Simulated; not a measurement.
Isolated molecules relaxed with PBE0-D4/def2-TZVP; ΔE leaves out vibrations. CBS: MP2 limit from def2 TZ/QZ plus the TZ coupled-cluster correction, frozen cores. DFT in def2-TZVPP. One conformer a species, not always the lowest.

Reaction (formal exchange of groups at a B–Si bond): `C[SiH2]B(F)Cl` + `CCCCl` → `FB(Cl)CCl` + `CC[SiH2]C`

(1) Is it downhill or uphill in electronic energy at CCSD(T)/CBS, and by how much? (Best estimate.)

(2) What do these levels give: PBE-D4, B2PLYP, PBE, MP2/def2-QZVPP, SCS-MP2/def2-QZVPP, HF/CBS(def2)? (Estimate.)

Largest T1 diagnostic among the species: 0.013.

## Answers

(1) Computed: Downhill: ΔE = -0.39 eV.

(2) Computed: PBE-D4 -0.34, B2PLYP -0.41, PBE -0.33, MP2/def2-QZVPP -0.44, SCS-MP2/def2-QZVPP -0.42, HF/CBS(def2) -0.42 eV.

From PBE to PBE0 (25 % exact exchange), in def2-TZVPP and without D4, ΔE moves by −0.03 eV.

Wall-clock times of runs on species here: PBE0-D4/def2-TZVP vibrational analysis (3 runs), 1.9 to 3.3 min each. They ran on 2 to 4 threads of Arm Neoverse V1 or Intel Xeon Platinum 8488C. Shared hosts; development build.
